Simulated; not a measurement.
Cost and result up the ladder for Sn(vinyl)(NHEt)3 (C₈H₂₁N₃Sn) (33 atoms). Total charge 0; singlet. Geometry: PBE-D4/def2-SVP.

```
atom    x (Å)    y (Å)    z (Å)
 Sn1   0.0691   0.0487   0.0061
  C2   2.1023   0.7675  -0.0212
  C3   2.7148   0.9905  -1.1998
  H4   2.6425   0.9441   0.9265
  H5   2.1973   0.8159  -2.1601
  H6   3.7579   1.3536  -1.2586
  N7  -0.5912   0.3685  -1.9261
  C8  -1.7829  -0.3279  -2.3993
  C9  -3.1192   0.1996  -1.8633
 H10  -0.6086   1.3651  -2.1770
 H11  -1.7997  -0.2983  -3.5146
 H12  -1.6797  -1.3988  -2.1205
 H13  -3.1805   0.0753  -0.7603
 H14  -3.9819  -0.3405  -2.3078
 H15  -3.2460   1.2799  -2.0901
 N16  -1.0764   0.8163   1.5619
 C17  -0.4437   1.6702   2.5624
 C18  -0.0725   3.0872   2.1065
 H19  -1.9375   1.2498   1.2028
 H20  -1.1161   1.7414   3.4512
 H21   0.4696   1.1540   2.9378
 H22   0.6573   3.0578   1.2689
 H23   0.3763   3.6813   2.9311
 H24  -0.9709   3.6347   1.7486
 N25  -0.2144  -1.9840   0.2015
 C26   0.8136  -2.9297  -0.2163
 C27   2.0375  -3.0375   0.7018
 H28  -0.5787  -2.1990   1.1384
 H29   0.3509  -3.9404  -0.3224
 H30   1.1451  -2.6547  -1.2427
 H31   2.5750  -2.0671   0.7615
 H32   2.7562  -3.8034   0.3404
 H33   1.7344  -3.3202   1.7328
```

The program on 2 threads of AMD EPYC 7R13 on a shared host and a share (18 GiB) of an NVIDIA H100 80GB HBM3. Times are rough, and most runs start from the orbitals of an earlier one. ωB97X-V/def2-TZVP serves as the yardstick here, not as an exact answer. Differences are given only for rows in sets of like size (and for xTB, whose basis is part of the method), since another set adds its own error. Binding counts from free atoms at the same level (Sn triplet, C triplet, H doublet, N quartet; other spins of the atoms weren't run), without zero-point energy or a counterpoise term.

In the def2 sets Sn takes a core potential; there is no spin–orbit coupling. Correlated methods freeze 15 core orbitals; core or outer-core shells of Sn are correlated, in sets that lack core-valence functions. The rows differ in basis, and correlated rows in double-zeta sets carry the largest basis error. Single mean-field runs in def2-TZVP are fitted with def2-universal-jkfit.

Run but left out: HF/STO-3G (restricted singlet, unstable in another Hartree–Fock run and untested here).

Correlated methods converge slowly with the basis, most of all in double-zeta sets.

| level | functions | wall time | binding energy per atom (eV) | difference from ωB97X-V/def2-TZVP (eV) | remarks |
| --- | --- | --- | --- | --- | --- |
| BLYP-D4/def2-TZVP | 517 | 4.7 s | 3.94 | -0.01 | – |
| PBE-D4/def2-SVP | 285 | 4.9 s | 4.05 | – | – |
| PBE-D4/def2-TZVP | 517 | 6 s | 4.02 | 0.08 | – |
| r2SCAN-D4/def2-TZVP | 517 | 6.5 s | 3.93 | -0.02 | – |
| PBE0-D4/def2-SVP | 285 | 6.5 s | 3.98 | – | – |
| PBE0-D4/def2-TZVP (with forces) | 517 | 8 s | 3.95 | 0.01 | – |
| r2SCANh-D4/def2-TZVP (with forces) | 517 | 8.5 s | 3.90 | -0.04 | – |
| MP2/def2-TZVP | 517 | 8.5 s | 3.83 | -0.12 | restricted SCF unstable |
| ωB97X-V/def2-TZVP | 517 | 9.5 s | 3.94 | 0.00 | – |
| CCSD(T)/def2-SVP | 285 | 22 s | 3.75 | – | restricted SCF unstable |
